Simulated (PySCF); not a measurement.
C₂H₉BN₂O, SMILES CN(C)B(N)O. Atoms are numbered in the order given.

```xyz
15

B     -0.4341    -0.1114    -0.6522
O     -0.5857    -1.3529    -1.2519
H     -0.3467    -2.0785    -0.6697
N     -1.0963     0.9836    -1.2814
H     -1.6397     0.8228    -2.1188
H     -0.8503     1.9509    -1.1315
N      0.3323     0.0569     0.5535
C      1.2801    -0.9205     1.0344
C      0.3050     1.2775     1.3253
H      2.2948    -0.4875     1.1302
H      1.0023    -1.3244     2.0282
H      1.3635    -1.7644     0.3333
H      0.2129     1.0587     2.4058
H      1.2210     1.8886     1.1928
H     -0.5641     1.8887     1.0437
```
Charge 0, spin multiplicity 1.

The structure is a stationary point at ωB97X-D3(BJ)/def2-SVP. The values are those of a single conformer.

Computed with PBE/def2-TZVP in PySCF.

ESP charges are fitted to the potential on shells at 1.4 to 2.0 van der Waals radii. Atomic charges (e):

```csv
atom,Löwdin,meta-Löwdin,Mulliken,ESP fit,IAO
B1,-1.01,0.29,0.23,0.52,0.38
O2,0.17,-0.53,-0.43,-0.62,-0.57
H3,0.19,0.34,0.29,0.38,0.36
N4,0.02,-0.51,-0.53,-1.07,-0.62
H5,0.18,0.24,0.23,0.44,0.28
H6,0.17,0.23,0.22,0.39,0.27
N7,0.19,-0.20,-0.05,0.08,-0.28
C8,-0.31,-0.24,-0.31,-0.54,-0.31
C9,-0.30,-0.24,-0.31,-0.51,-0.31
H10,0.12,0.10,0.11,0.17,0.13
H11,0.11,0.10,0.12,0.15,0.13
H12,0.12,0.11,0.10,0.15,0.14
H13,0.12,0.11,0.11,0.15,0.13
H14,0.11,0.10,0.11,0.14,0.12
H15,0.13,0.12,0.12,0.16,0.15
```

Computed Mayer and Wiberg (Löwdin basis) orders of the bonds:
```tsv
bond	Mayer	Wiberg
B1–O2	1.26	1.89
O2–H3	0.89	0.96
B1–N4	1.24	1.73
N4–H5	0.92	0.90
N4–H6	0.92	0.91
B1–N7	1.24	1.46
N7–C8	0.98	1.28
N7–C9	0.97	1.28
C8–H10	0.95	0.91
C8–H11	0.96	0.92
C8–H12	0.97	0.90
C9–H13	0.96	0.91
C9–H14	0.96	0.92
C9–H15	0.97	0.90
```
